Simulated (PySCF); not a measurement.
Several orderings of computed values.

All species are isolated and taken at one optimised geometry, non-relativistic unless stated. Electronic properties by PySCF.

The conformers computed, where there is a choice (atom-mapped SMILES and torsion angles):
- `[CH2:1]=[N:2]/[CH:3]=[CH:4]\[F:5]`: C1–N2–C3–C4 180°
- `[SiH3:1][O:2][SiH2:3][Cl:4]`: Si1–O2–Si3–Cl4 10°
- `[CH2:1]=[C:2]([F:3])[SiH2:4][CH2:5][AlH-:6]1[Cl+:7][AlH2-:8][Cl+:9]1`: C1–C2–Si4–C5 124°, C2–Si4–C5–Al6 168°, Si4–C5–Al6–Cl7 57°
- `[NH2:1][C:2](=[O:3])[SiH2:4][SiH3:5]`: N1–C2–Si4–Si5 138°, H–N1–C2–O3 -179°, H–N1–C2–O3 -1°
- `[N:1]#[C:2][CH2:3][CH2:4][F:5]`: C2–C3–C4–F5 180°
- `[CH3:1][O:2][C@H:3]([C:4]#[N:5])[c:6]1[cH:7][n:8][o:9][cH:10]1`: C1–O2–C3–C4 -65°, O2–C3–C6–C7 63°

The conformers of `C[C@H]1CCC[CH2][GeH2]1` and `[CH3][GeH2][CH]1CCCC1` aren't listed.

Question: Rank by lowest triplet excitation (Tamm–Dancoff), lowest first (TDA CAM-B3LYP/def2-SVPD at PBE0-D3(BJ)/def2-SVP geometries).
A. `C=C(F)[SiH2][CH2][AlH-]1[Cl+][AlH2-][Cl+]1`
B. `C[C@H]1CCC[CH2][GeH2]1`
C. `[CH3][GeH2][CH]1CCCC1`
D. `NC(=O)[SiH2][SiH3]`
E. `C=N/C=C\F`
F. `[SiH3]O[SiH2]Cl`

Answer: E (3.21 eV), A (4.17 eV), D (4.28 eV), B (6.98 eV), F (7.09 eV), C (7.39 eV).

Question: Rank by vertical ionisation energy, lowest first (ΔSCF CAM-B3LYP/def2-SVPD at PBE0-D3(BJ)/def2-SVP geometries).
A. `C=N/C=C\F`
B. `N#CCCF`
C. `C=C(F)[SiH2][CH2][AlH-]1[Cl+][AlH2-][Cl+]1`
D. `[SiH3]O[SiH2]Cl`
E. `C1COCOC1`
F. `C[C@H]1CCC[CH2][GeH2]1`

Answer: F (9.32 eV), A (9.49 eV), C (9.77 eV), E (10.12 eV), D (11.03 eV), B (12.37 eV).

Q: By how much do the two ends of that ranking differ?

A: By 3.05 eV, between `N#CCCF` and `C[C@H]1CCC[CH2][GeH2]1`.

Question: Rank by smallest rotational constant, lowest first (PBE0-D3(BJ)/def2-SVP).
A. `C=C(F)[SiH2][CH2][AlH-]1[Cl+][AlH2-][Cl+]1`
B. `C1COCOC1`
C. `C=N/C=C\F`
D. `C(CC#N)F`
E. `ClS(=O)(Cl)=O`
F. `ClC=C1C=CC=C1`
G. `[SiH3]O[SiH2]Cl`

Answer: A (0.269 GHz), F (1.075 GHz), G (1.447 GHz), E (1.859 GHz), D (2.168 GHz), C (2.537 GHz), B (2.788 GHz).

Question: Rank by electronic spatial extent ⟨r²⟩ about the centre of nuclear charge, highest first (CAM-B3LYP/def2-SVPD at PBE0-D3(BJ)/def2-SVP geometries).
A. `ClC=C1C=CC=C1`
B. `S(Cl)(=O)(Cl)=O`
C. `C=C(F)[SiH2][CH2][AlH-]1[Cl+][AlH2-][Cl+]1`
D. `NC(=O)[SiH2][SiH3]`
E. `C=N/C=C\F`
F. `C1COCOC1`
G. `[SiH3]O[SiH2]Cl`
H. `N#CCCF`

Answer: C (3896 bohr²), A (1006 bohr²), D (869 bohr²), G (801 bohr²), B (676 bohr²), H (506 bohr²), F (495 bohr²), E (458 bohr²).

Q: Give the two extremes of that set in Å².

A: `C=N/C=C\F`: 128 Å²; `C=C(F)[SiH2][CH2][AlH-]1[Cl+][AlH2-][Cl+]1`: 1091 Å².

Question: Rank by static isotropic polarisability, lowest first (CAM-B3LYP/def2-SVPD at PBE0-D3(BJ)/def2-SVP geometries).
A. `N#CCCF`
B. `ClC=C1C=CC=C1`
C. `o1cc(cn1)[C@H](OC)C#N`
D. `O=S(=O)(Cl)Cl`
E. `C1COCOC1`

Answer: A (41.2 au), E (55.0 au), D (58.3 au), C (84.3 au), B (88.1 au).

Question: Rank by HOMO–LUMO gap, lowest first (CAM-B3LYP/def2-SVPD at PBE0-D3(BJ)/def2-SVP geometries).
A. `C1C(=CCl)C=CC=1`
B. `NC(=O)[SiH2][SiH3]`
C. `N#CCCF`
D. `C[C@H]1CCC[CH2][GeH2]1`
E. `[SiH3]O[SiH2]Cl`

Answer: A (6.65 eV), B (9.24 eV), D (9.91 eV), E (10.86 eV), C (12.10 eV).

Q: By how much do the two ends of that ranking differ?

A: By 5.45 eV, between `N#CCCF` and `ClC=C1C=CC=C1`.

Wall times: PBE0-D3(BJ)/def2-SVP geometry optimisation (7 runs, 5 to 18 atoms), 7.3 s to 14 min each; TDDFT CAM-B3LYP/def2-SVPD (11 runs, 5 to 21 atoms), 13 s to 18 min each. They ran on one thread of various Arm Neoverse and Intel Xeon processors (where recorded). This isn't a like-for-like benchmark. Some hosts were shared, so the times are rough.
